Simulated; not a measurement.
Program: an electronic-structure code. Geometries: PBE0-D4/def2-TZVP. ΔE: electronic, gas phase. CCSD(T)/CBS is the MP2 limit (def2-TZVPP, def2-QZVPP) plus CCSD(T) − MP2 in def2-TZVPP, frozen cores. Each species was taken in one conformer, which may not be the lowest. Close contacts that the SMILES don't draw, and that count in the energies: H···Al 1.86 Å in `N[SiH2]B[CH2][AlH2]`; H···Al 1.95 Å in `BN([SiH3])[CH2][AlH2]`.

Reaction (formal exchange of groups at the Al–C bond): `N[SiH2]B[CH2][AlH2]` + `BN(C)[SiH3]` → `BN([SiH3])[CH2][AlH2]` + `CB[SiH2]N`

```csv
species,CCSD(T)/CBS(def2) energy (Eh)
`N[SiH2]B[CH2][AlH2]`,-654.07276
`BN(C)[SiH3]`,-411.47782
`BN([SiH3])[CH2][AlH2]`,-654.08129
`CB[SiH2]N`,-411.44603
```

Q: Work out ΔE.

A: ΔE = (-654.08129) + (-411.44603) − (-654.07276) − (-411.47782) = 0.02326 Eh = +0.63 eV.

Largest T1 diagnostic among the species: 0.013.

The D4 term adds +0.04 eV with B3LYP and +0.02 eV with PBE0; it sums over pairs of atoms, weighted by their polarisabilities, and B3LYP, whose exchange is more repulsive, gets the larger term. From PBE to PBE0 (25 % exact exchange), in def2-TZVPP and without D4, ΔE moves by −0.04 eV. In def2-TZVPP, CCSD(T) changes the Hartree–Fock value by +0.36 eV (the triples alone add +0.07 eV) and MP2 changes it by +0.40 eV.

B3LYP here is the variant with VWN-RPA as its local correlation; programs differ in this.

Wall times of runs on species here (12 to 14 atoms): PBE0-D4/def2-TZVPP single point (4 runs), 4.1 to 5.5 s each; CCSD(T)/def2-TZVPP single point (4 runs), 9.4 to 17 min each. They ran on 2 to 4 threads of Arm Neoverse V1 or Arm Neoverse V2 (where recorded). Some hosts were shared, and the program was a development build.
